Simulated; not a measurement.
Program: an electronic-structure code.

The input (input.yaml):

```yaml
crystal:
  lattice:
    - [8.591347, 0.0, 0.0]
    - [4.295674, 7.440325, 0.0]
    - [0.0, 0.0, 16.676537]
  atoms:
    - { symbol: Al, position: [0.11111111, 0.1111111, 0.05996452] }
    - { symbol: Al, position: [0.44444446, 0.11111109, 0.05996452] }
    - { symbol: Al, position: [0.77777781, 0.11111108, 0.05996452] }
    - { symbol: Al, position: [0.11111111, 0.44444442, 0.05996452] }
    - { symbol: Al, position: [0.44444446, 0.44444441, 0.05996452] }
    - { symbol: Al, position: [0.7777778, 0.4444444, 0.05996452] }
    - { symbol: Al, position: [0.11111111, 0.77777775, 0.05996452] }
    - { symbol: Al, position: [0.44444446, 0.77777773, 0.05996452] }
    - { symbol: Al, position: [0.7777778, 0.77777772, 0.05996452] }
    - { symbol: Al, position: [-0.09565844, 0.20420152, 0.18762723] }
    - { symbol: Al, position: [0.22486925, 0.19984647, 0.19984319] }
    - { symbol: Al, position: [0.51434036, 0.23848154, 0.19745594] }
    - { symbol: Al, position: [-0.09431214, 0.52582653, 0.19723178] }
    - { symbol: Al, position: [0.20019226, 0.56593445, 0.20291863] }
    - { symbol: Al, position: [0.53687736, 0.56698739, 0.19524752] }
    - { symbol: Al, position: [-0.12565991, 0.87163887, 0.21072183] }
    - { symbol: Al, position: [0.18384751, 0.93915986, 0.20849495] }
    - { symbol: Al, position: [0.52338986, 0.93626862, 0.19982971] }
    - { symbol: Al, position: [-0.05604626, 0.01739237, 0.34318474] }
    - { symbol: Al, position: [0.33570243, 0.01341283, 0.34731497] }
    - { symbol: Al, position: [0.63864016, 0.00354097, 0.32418407] }
    - { symbol: Al, position: [-0.02211259, 0.36314489, 0.33219427] }
    - { symbol: Al, position: [0.32847892, 0.33711061, 0.35477903] }
    - { symbol: Al, position: [0.62487123, 0.34580265, 0.34082477] }
    - { symbol: Al, position: [-0.02176956, 0.68670406, 0.37925146] }
    - { symbol: Al, position: [0.30480502, 0.67610687, 0.34782157] }
    - { symbol: Al, position: [0.61956483, 0.68129546, 0.33732207] }
basis:
  ecutwfc: 420.0
kpoints:
  mp_grid: { grid: [2, 2, 1] }
hamiltonian:
  xc: pbesol
  pseudopotentials: { kind: paw, paw: { folder: soft_1 } }
scf:
  occupations: { method: fermi_dirac, width: 0.15 }
  lower_state_search: "off"
  max_iter: 77
md:
  timestep: 2
  n_steps: 25
  ensemble: NVE
  temperature: 1000.0
  initial_velocities: zero
  seed: 197223
  nose_hoover: { tau: 100.0, chain_length: 1 }
  constraints: [{ sites: [0, 1, 2, 3, 4, 5, 6, 7, 8] }]
```

Run as:

```bash
$ dft run input.yaml --threads 1 --pin off --max-ram 3072MiB --backend cpu --events-out ev --progress --plain --runs-dir out
```

Question: What does the program answer?

Answer: The input was rejected before any iteration.

```
Error: YAML parse error: error: line 48 column 13: unknown variant `NVE`, expected one of nve, nve_milne, nvt_langevin, nvt_nose_hoover, npt_langevin
  --> <input>:48:13
   |
46 |   timestep: 2
47 |   n_steps: 25
48 |   ensemble: NVE
   |             ^ unknown variant `NVE`, expected one of nve, nve_milne, nvt_langevin, nvt_nose_hoover, npt_langevin
49 |   temperature: 1000.0
50 |   initial_velocities: zero
```

Run time: the PBEsol dynamics run behind this (27 atoms in its input) lasted 0.02 s of wall time on one thread of Arm Neoverse V1. The host was shared with other jobs. The program was a development build.
